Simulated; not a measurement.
H4F4In2N2, singlet, geometry from GFN2-xTB (such geometries of metal compounds can be far from the true shape) (all electrons, no relativity); the program with REVPBE/STO-3G.

Input for the program:
Input:
```yaml
crystal:
  periodic: [false, false, false]
  atoms:
    - {symbol: In, position_ang: [1.56389616, -0.04330387, -0.02879173]}
    - {symbol: In, position_ang: [-1.56408826, 0.04285958, 0.00786582]}
    - {symbol: N, position_ang: [0.04319448, 1.51177027, 0.12094135]}
    - {symbol: H, position_ang: [0.05621208, 2.22544126, -0.60486864]}
    - {symbol: H, position_ang: [0.06431755, 1.98102118, 1.02549019]}
    - {symbol: F, position_ang: [2.56810892, -0.04653020, 1.63043589]}
    - {symbol: F, position_ang: [2.29397651, -0.09324177, -1.82320195]}
    - {symbol: N, position_ang: [-0.03897875, -1.50041145, 0.21484884]}
    - {symbol: H, position_ang: [-0.06954289, -2.26512670, -0.45622904]}
    - {symbol: H, position_ang: [-0.03686636, -1.90247141, 1.15154361]}
    - {symbol: F, position_ang: [-2.52698443, 0.12001552, 1.68930790]}
    - {symbol: F, position_ang: [-2.33890299, 0.00902241, -1.76777493]}
basis:
  gaussian:
    orbitals: STO-3G
hamiltonian:
  xc: revpbe
```

Task: What does the program print? Leave out banner, timings and long lists.

Result: 
```
Functional definition: revPBE
1237 factors; integrals over basis functions are off by at most 6.4e-5 eV
mean field evaluation 1: about -323077.6311 eV, gradient 3.7e1 eV
mean field evaluation 2: about -323058.5431 eV, gradient 8.7e1 eV
mean field evaluation 4: about -323083.6236 eV, gradient 7.1e0 eV
mean field evaluation 8: about -323083.5674 eV, gradient 2.3e-1 eV
mean field evaluation 16: about -323083.5676 eV, gradient 2.2e-5 eV
mean field -323083.56757791 eV, -11873.1021145807 hartree, gradient 2.2e-5 eV, S^2 0.000000; 0 other end points of the search recorded, 0 dependent functions left out
reference -323083.56761056 eV, -11873.1021157806 hartree; 76, 76 occupied and 12, 12 virtual orbitals, 1237 factors
Total energy: -323083.56761056 eV, -11873.1021157806 hartree
```
